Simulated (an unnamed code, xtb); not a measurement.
Two structures of C2H4AlO−

Structure I: a singlet given by its coordinates. Structure II: a singlet given by its coordinates. Both are isolated ions in the gas phase, relaxed with PBE0-D3(BJ)/def2-SVPD.

I (Å):

```xyz
8

C    -0.5209   -0.1239    0.4147
C    -0.6509   -1.3568   -0.1391
Al    0.3219   -0.5224   -1.6486
O     0.1192    0.8084   -0.3205
H    -1.1554   -2.1707    0.3871
H    -0.8801    0.2147    1.4080
H    -0.4451   -0.1503   -3.0408
H     1.8848   -0.8874   -1.9466
```

Close contacts (Å): C1–C2 1.36, C1–O4 1.35, C2–Al3 1.98, Al3–O4 1.89, C1–H6 1.11, C2–H5 1.09, Al3–H7 1.63, Al3–H8 1.63.

II (Å):

```xyz
8

C    -1.1047    1.0819   -2.2114
C    -0.3970    0.6217   -1.3199
Al    0.7838   -0.1168    0.1288
O     0.2228    0.5345    1.7083
H    -1.7264    1.4811   -2.9911
H     2.3095    0.3673   -0.2194
H     0.6477   -1.7386    0.1727
H     0.0813    1.4816    1.7304
```

Close contacts (Å): C1–C2 1.23, C2–Al3 2.01, Al3–O4 1.80, C1–H5 1.07, Al3–H6 1.64, Al3–H7 1.63, O4–H8 0.96.

Energies in hartree; the thermal terms are from PBE0-D3(BJ)/def2-SVPD harmonic frequencies (ideal gas, rigid rotor, one conformer each, 298.15 K, 1 atm) and include the zero-point energy:

```
                               I           II
E, CCSD(T)/def2-SVPD  −395.285868  −395.296142
    E, MP2/def2-SVPD  −395.231516  −395.243710
  E, MP2/def2-TZVPPD  −395.592689  −395.606267
   zero-point energy     0.047497     0.044278
        H(298 K) − E     0.053187     0.051797
        G(298 K) − E     0.020483     0.014541
```

Q: Correct the CCSD(T) difference for the basis set by the MP2 change, then work out ΔE, ΔE₀, ΔH and ΔG for I → II in kcal/mol (1 Eh = 627.51 kcal/mol) and the equilibrium ratio [II]/[I].

A: 1. Differences II − I: CCSD(T) −0.010274, MP2 in the small set −0.012194, MP2 in the large set −0.013578 Eh.
2. ΔE = −0.010274 + (−0.013578 − (−0.012194)) = −0.011658 Eh = −7.32 kcal/mol.
3. ΔE₀ = ΔE + ΔZPE = −0.011658 + (−0.003219) Eh = −9.34 kcal/mol.
4. ΔH = ΔE + (−0.001390) Eh = −8.19 kcal/mol.
5. ΔG = ΔE + (−0.005942) Eh = −11.04 kcal/mol, so ΔS = (ΔH − ΔG)/T = +40.1 J/(mol K).
6. kT = 0.9442 mEh, so K = [II]/[I] = exp(−ΔG/kT) = exp(+18.64) ≈ 1.2 × 10^8.

Structure II is favoured at this temperature. An error of 1 kcal/mol in ΔG would change K by a factor of 5.4. PBE0-D3(BJ)/def2-SVPD gave ΔE the other sign. Mirror images and further conformers aren't counted.

Other levels gave ΔE = +4.3 (PBE0-D3(BJ)/def2-SVPD); −8.9 (HF/def2-SVPD); −7.7 (MP2/def2-SVPD); −6.4 (CCSD(T)/def2-SVPD) kcal/mol. The correlated steps freeze 8 core orbitals. Programs: unnamed code.

Hardware: 2 threads of Intel Xeon at 2.5 GHz (Skylake/Cascade Lake). The unnamed code was a development build.
